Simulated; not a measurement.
The numbers below are computed, except where a source is named.
Q: Spin polarisation of the 5f11 shell in Es+. Start: [Rn] 5f(up 5.5, down 5.5) 7s(up 0.5, down 0.5); electrons of 5f are moved from spin down to spin up, other shells keep equal spins. Level of theory: non-relativistic Kohn-Sham, TPSS, spin-polarised, spherical densities, point nucleus; meta-GGA in the generalised Kohn-Sham scheme (a radial shooting solver on a logarithmic mesh with Libxc functionals). Estimate the energy gained and the exchange splitting at a moment of 3 Bohr magnetons.

A: At moment 3 the spin-polarisation energy is -1.461 eV and the 5f exchange splitting 1.950 eV, that is 0.650 eV per Bohr magneton; E = -I m^2/4 would give I = 0.650 eV.

Cost: of two timed runs behind this, the shorter needed 0.4 s of wall time and the longer 0.41 s, on one thread (processor not recorded).
